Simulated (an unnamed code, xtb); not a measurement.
One start, two levels: Sn(OH)3 (intended: SMILES [OH][Sn]([OH])[OH]), bond O6-H7 stretched by 0.5 A.

```xyz
7

Sn    -0.4245     0.6552     0.2857
O     -0.3020     0.4834    -1.8035
H      0.4325     0.9373    -2.2178
O      1.5487     0.8180     0.9759
H      1.7486     0.2842     1.7469
O     -1.0882    -1.2103     0.9711
H     -1.9149    -1.9679     0.0416
```
Charge 0, spin multiplicity 2.

With GFN2-xTB (xtb 6.7.1) the first stationary point (minimum) lies 200.4 kJ/mol below the start; the intended bonds are there; point group C3.

**Question.** What does B3LYP (VWN5)/def2-TZVP with def2 ECPs, unrestricted as run in the unnamed code give from the same start?

**Answer.** The same connectivity: the first stationary point (minimum) lies 252.3 kJ/mol below the start; the intended bonds are there; point group C3.
Bond lengths (Å): Sn1–O2 1.994, Sn1–O4 1.994, Sn1–O6 1.994, O2–H3 0.966, O4–H5 0.966, O6–H7 0.966; angles (°): O2–Sn1–O4 105.6, O2–Sn1–O6 105.6, O4–Sn1–O6 105.6, Sn1–O2–H3 112.9, Sn1–O4–H5 112.9, Sn1–O6–H7 112.9. Spin–orbit coupling is left out, which matters for heavy atoms.
GFN2-xTB: This xTB method has no spin polarisation; the multiplicity only sets the occupations.
B3LYP (VWN5): <S²> = 0.76. Bonds are judged by distance (1.2 times the sum of covalent radii, 1.32 for bridging hydrogen, 1.5 where pieces are held stiffly; atoms across a flat four-ring of two O, N, S or halogen bridges, and doubly bridged s-block atoms, are not joined).
